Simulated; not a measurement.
Exchange energies: the exact (Fock) value of the Kohn-Sham orbitals and density-functional approximations, in hartree. Species: Pb3+ [Xe] 4f14 5d10 6s1; Ce4+ [Xe]; Ba2+ [Xe]; Rg [Rn] 5f14 6d10 7s1. All-electron calculation, non-relativistic Kohn-Sham, LDA (Slater exchange, Perdew-Wang correlation), spin-polarised, spherical densities, point nucleus. Program: a radial shooting solver on a logarithmic mesh with Libxc functionals. Every spin shell is full or empty, so the densities are truly spherical. Functionals are evaluated on that one density, not self-consistently.

\begin{tabular}{lrrrr}
functional & Pb3+ & Ce4+ & Ba2+ & Rg \\ \hline
exact & -358.327 & -198.490 & -188.765 & -586.797 \\
LDA & -344.82 & -189.38 & -179.99 & -567.50 \\
B88 & -358.52 & -198.56 & -188.80 & -586.95 \\
PBE & -357.06 & -197.67 & -187.96 & -584.76 \\
OPTX & -365.22 & -201.23 & -191.28 & -599.98 \\
AM05 & -345.52 & -189.97 & -180.55 & -568.33 \\
SOGGA & -351.89 & -194.19 & -184.62 & -577.43 \\
B86b & -358.28 & -198.47 & -188.73 & -586.50 \\
G96 & -359.97 & -199.25 & -189.45 & -589.48 \\
revTPSS & -355.08 & -196.64 & -186.99 & -581.55 \\
SCAN & -358.49 & -198.75 & -189.02 & -586.48 \\
r2SCAN & -357.65 & -198.20 & -188.50 & -585.21 \\
Tao-Mo & -355.31 & -196.85 & -187.19 & -581.87 \\
\end{tabular}

Run times: 4 timed runs behind this took 0.17 to 0.3 s of wall time each, on one thread (processor not recorded).
